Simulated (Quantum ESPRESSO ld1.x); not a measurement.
The neodymium ion Nd14+, 46 electrons, occupied as [Kr] 4d10. All-electron calculation, non-relativistic Kohn-Sham, LDA (Slater exchange, VWN5 correlation), spin-polarised, spherical densities, point nucleus; relativity is left out, which matters for an element this heavy. Program: ld1.x of Quantum ESPRESSO 7.5.

Radial electron density D(r) = 4 pi r^2 rho(r):

```
   r/bohr * D(r) (the largest magnitude, 102, reaches the edge; | marks zero)
 0.003645 |        *
 0.004143 |          *
 0.004747 |            *
 0.005438 |               *
 0.006181 |                  *
 0.007081 |                     *
 0.008113 |                         *
 0.009294 |                            *
  0.01056 |                                *
   0.0121 |                                   *
  0.01387 |                                      *
  0.01576 |                                       *
  0.01805 |                                        *
  0.02068 |                                        *
  0.02351 |                                       *
  0.02693 |                                     *
  0.03086 |                                    *
  0.03535 |                                    *
  0.04018 |                                     *
  0.04604 |                                        *
  0.05274 |                                            *
  0.05994 |                                                 *
  0.06868 |                                                     *
  0.07868 |                                                      *
  0.08943 |                                                     *
   0.1025 |                                                 *
   0.1174 |                                            *
   0.1345 |                                         *
   0.1528 |                                          *
   0.1751 |                                            *
   0.2006 |                                               *
    0.228 |                                              *
   0.2612 |                                        *
   0.2993 |                               *
   0.3402 |                      *
   0.3897 |                 *
   0.4465 |                 *
   0.5115 |                   *
   0.5814 |                    *
   0.6661 |                  *
   0.7631 |             *
   0.8673 |        *
   0.9937 |    *
    1.138 | *
    1.294 |*
    1.482 *
    1.698 *
    1.946 *
    2.211 *
```

D(r) has 4 maxima, at r = 0.0186, 0.0781, 0.207, 0.572 bohr, and minima at 0.0340, 0.141, 0.422 bohr, inside which lie 1.98, 11.42, 29.05 electrons.

Cost: the run behind this took 0.66 s of wall time on one thread (processor not recorded).
